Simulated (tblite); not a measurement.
Compound: C5H5F3O3S.
Atom-mapped SMILES: `[CH3:1][O:2][CH:3]=[C:4]=[CH:5][S:6](=[O:7])(=[O:8])[C:9]([F:10])([F:11])[F:12]` (hydrogens: H13, H14, H15 on C1; H16 on C3; H17 on C5)

Computed with GFN2-xTB (tblite), gas phase: L-BFGS steps from a force-field or distance-geometry start until the largest atomic force falls under 0.01 eV/Å.

Step 28: E = -1164.3575 eV
```
atom  x, y, z in Å  |  force x, y, z in eV/Å
C1      2.4875   -0.1287    0.1973   -0.006   0.007  -0.044
O2      2.5469    1.2712    0.0009    0.053   0.041  -0.059
C3      1.4009    1.8586   -0.3491    0.003   0.036   0.075
C4      0.2953    1.2767   -0.7449    0.020  -0.015  -0.082
C5     -0.8425    0.6880   -0.8859    0.090  -0.044   0.043
S6     -1.7213    0.1832    0.6068   -0.135   0.148   0.052
O7     -3.0311    0.7432    0.7154    0.043  -0.046  -0.026
O8     -0.8477    0.2080    1.7363    0.015   0.051   0.010
C9     -1.9483   -1.6547    0.1952   -0.021  -0.051  -0.018
F10    -2.5036   -2.3112    1.1963   -0.022  -0.081   0.082
F11    -0.7508   -2.1864   -0.0663    0.064  -0.018   0.028
F12    -2.6975   -1.8120   -0.8939   -0.065   0.014  -0.086
H13     3.5181   -0.4713    0.2568   -0.022  -0.031   0.040
H14     1.9488   -0.3594    1.1200   -0.006  -0.010  -0.005
H15     1.9724   -0.6066   -0.6383    0.052  -0.103  -0.045
H16     1.4863    2.9367   -0.3620   -0.031   0.090   0.044
H17    -1.3204    0.3766   -1.7953   -0.035   0.011  -0.011
```

Step 29: E = -1164.3606 eV
```
atom  x, y, z in Å  |  force x, y, z in eV/Å
C1      2.4927   -0.1305    0.1923   -0.005   0.017  -0.028
O2      2.5477    1.2700    0.0015    0.049   0.060  -0.069
C3      1.3990    1.8525   -0.3486   -0.022   0.047   0.085
C4      0.2942    1.2678   -0.7445    0.037  -0.010  -0.067
C5     -0.8455    0.6827   -0.8848    0.078  -0.050   0.037
S6     -1.7272    0.1868    0.6129   -0.041   0.141  -0.030
O7     -3.0364    0.7480    0.7151    0.021  -0.040   0.001
O8     -0.8501    0.2199    1.7403   -0.034   0.037  -0.003
C9     -1.9490   -1.6530    0.1975   -0.022   0.000   0.004
F10    -2.5043   -2.3183    1.1939    0.008  -0.083   0.030
F11    -0.7446   -2.1707   -0.0643    0.004  -0.039   0.036
F12    -2.6949   -1.8029   -0.8960   -0.029  -0.009  -0.039
H13     3.5228   -0.4713    0.2679   -0.017  -0.020   0.009
H14     1.9456   -0.3638    1.1084   -0.037  -0.029   0.010
H15     1.9881   -0.6050   -0.6515    0.060  -0.120  -0.038
H16     1.4763    2.9319   -0.3552   -0.018   0.070   0.030
H17    -1.3214    0.3679   -1.7957   -0.030   0.028   0.033
```

Step 30: E = -1164.3631 eV
```
atom  x, y, z in Å  |  force x, y, z in eV/Å
C1      2.4957   -0.1311    0.1877   -0.005   0.018  -0.009
O2      2.5501    1.2698   -0.0028    0.027   0.052  -0.061
C3      1.3977    1.8497   -0.3467   -0.026   0.049   0.074
C4      0.2946    1.2623   -0.7447    0.054   0.004  -0.044
C5     -0.8454    0.6775   -0.8837    0.048  -0.040   0.012
S6     -1.7308    0.1904    0.6167    0.051   0.068  -0.084
O7     -3.0397    0.7505    0.7135   -0.018  -0.012   0.018
O8     -0.8517    0.2293    1.7429   -0.071   0.032  -0.010
C9     -1.9502   -1.6532    0.1995   -0.019   0.040   0.026
F10    -2.5050   -2.3251    1.1933    0.032  -0.065  -0.032
F11    -0.7409   -2.1622   -0.0621   -0.055  -0.045   0.037
F12    -2.6944   -1.7966   -0.8977    0.012  -0.028   0.021
H13     3.5243   -0.4732    0.2762   -0.007  -0.005  -0.016
H14     1.9430   -0.3638    1.1005   -0.057  -0.031   0.005
H15     1.9984   -0.6069   -0.6601    0.065  -0.113  -0.026
H16     1.4682    2.9304   -0.3471   -0.008   0.041   0.019
H17    -1.3211    0.3642   -1.7964   -0.022   0.037   0.070
```

Step 31: E = -1164.3656 eV
```
atom  x, y, z in Å  |  force x, y, z in eV/Å
C1      2.4973   -0.1308    0.1832   -0.004   0.008   0.004
O2      2.5537    1.2705   -0.0110    0.001   0.022  -0.035
C3      1.3968    1.8494   -0.3435   -0.019   0.038   0.044
C4      0.2963    1.2590   -0.7456    0.060   0.023  -0.016
C5     -0.8429    0.6724   -0.8827    0.019  -0.013  -0.014
S6     -1.7325    0.1938    0.6181    0.107  -0.029  -0.095
O7     -3.0419    0.7514    0.7111   -0.050   0.021   0.017
O8     -0.8535    0.2377    1.7442   -0.084   0.030  -0.008
C9     -1.9518   -1.6541    0.2019   -0.011   0.058   0.040
F10    -2.5055   -2.3328    1.1932    0.043  -0.034  -0.079
F11    -0.7395   -2.1586   -0.0592   -0.092  -0.041   0.031
F12    -2.6947   -1.7924   -0.8983    0.045  -0.039   0.072
H13     3.5239   -0.4763    0.2823    0.004   0.017  -0.033
H14     1.9403   -0.3606    1.0947   -0.067  -0.023  -0.012
H15     2.0059   -0.6117   -0.6659    0.067  -0.088  -0.009
H16     1.4617    2.9312   -0.3371    0.000   0.014   0.010
H17    -1.3207    0.3638   -1.7963   -0.019   0.035   0.083
```

Task: Estimate the geometry and energy of step 32. (The exact step hangs on the optimiser's Hessian estimate; all steps are aligned on step 31, rigid shifts and turns removed.)

Result: E = -1164.3678 eV, largest force 0.152 eV/Å
```
atom  x, y, z in Å  |  force x, y, z in eV/Å
C1      2.4987   -0.1303    0.1793   -0.005  -0.009   0.012
O2      2.5568    1.2716   -0.0184   -0.029  -0.025  -0.006
C3      1.3960    1.8499   -0.3396    0.005   0.023   0.010
C4      0.2987    1.2565   -0.7474    0.045   0.038   0.010
C5     -0.8398    0.6680   -0.8818   -0.001   0.019  -0.032
S6     -1.7335    0.1972    0.6176    0.104  -0.094  -0.060
O7     -3.0440    0.7522    0.7093   -0.051   0.040  -0.004
O8     -0.8566    0.2458    1.7449   -0.071   0.027   0.002
C9     -1.9534   -1.6537    0.2048    0.003   0.042   0.040
F10    -2.5053   -2.3407    1.1919    0.035  -0.001  -0.089
F11    -0.7399   -2.1563   -0.0561   -0.090  -0.031   0.020
F12    -2.6944   -1.7896   -0.8978    0.053  -0.036   0.090
H13     3.5237   -0.4783    0.2870    0.006   0.038  -0.038
H14     1.9365   -0.3583    1.0892   -0.059  -0.009  -0.044
H15     2.0140   -0.6177   -0.6715    0.070  -0.047   0.015
H16     1.4570    2.9323   -0.3279    0.001  -0.005   0.004
H17    -1.3215    0.3635   -1.7945   -0.016   0.030   0.070
```

The energy changes by -0.0022 eV. The first-order estimate −F·Δx gives -0.0031 eV and the mean of the old and new forces, exact on a quadratic surface, -0.0022 eV. The step makes an angle of 68° with the force vector and moves no atom by more than 0.012 Å.

The cost below is that of the whole relaxation. The run took 1.9 s of wall time on Arm Neoverse N1, one thread (shared host).
